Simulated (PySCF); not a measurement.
Isomers of CH4OSi2. Gas-phase values, no solvent. One relaxed conformer stands for each flexible species; it need not be the lowest. Strings in code marks are SMILES.

Method: TPSSh-D3(BJ)/def2-TZVP // B3LYP-D3(BJ)/def2-TZVP run with PySCF 2.14.0. Excitations are Tamm–Dancoff values on a coarser integration grid. The basis has no diffuse functions, so Rydberg states are missing or too high.

| species | S1 oscillator strength | LUMO (eV) | S1–T1 gap (TDA) (eV) | T1 excitation (TDA) (eV) |
|---|---|---|---|---|
| `[SiH](=[SiH2])C=O` (O–C–Si–Si torsion 21°) | 0.006 | … | … | 1.43 |
| `[SiH2]=[Si]1CO1` | 0.058 | -2.91 | 2.35 | … |
| `O=[SiH]C=[SiH2]` (O–Si–C–Si torsion 0°) | 0.000 | -2.97 | 0.68 | 2.60 |
| `O=[Si]1C[SiH2]1` | … | -2.77 | 0.71 | 2.56 |
| `O=C=[SiH][SiH3]` | 0.003 | -2.41 | 0.43 | … |
| `C=[SiH][SiH]=O` (C–Si–Si–O torsion 180°) | 0.001 | -3.39 | 1.23 | 1.96 |
| `O1C=[SiH][SiH2]1` | … | … | 2.55 | 1.63 |
| `[SiH3]C1=[SiH]O1` | 0.010 | -2.81 | 0.69 | … |

### Question
What belongs in the gaps?

### Answer

- `[SiH](=[SiH2])C=O` (O–C–Si–Si torsion 21°), LUMO (eV): -3.15
- `[SiH](=[SiH2])C=O` (O–C–Si–Si torsion 21°), S1–T1 gap (TDA) (eV): 1.28
- `[SiH2]=[Si]1CO1`, T1 excitation (TDA) (eV): 1.68
- `O=[Si]1C[SiH2]1`, S1 oscillator strength: 0.007
- `O=C=[SiH][SiH3]`, T1 excitation (TDA) (eV): 2.83
- `O1C=[SiH][SiH2]1`, S1 oscillator strength: 0.125
- `O1C=[SiH][SiH2]1`, LUMO (eV): -2.51
- `[SiH3]C1=[SiH]O1`, T1 excitation (TDA) (eV): 2.18
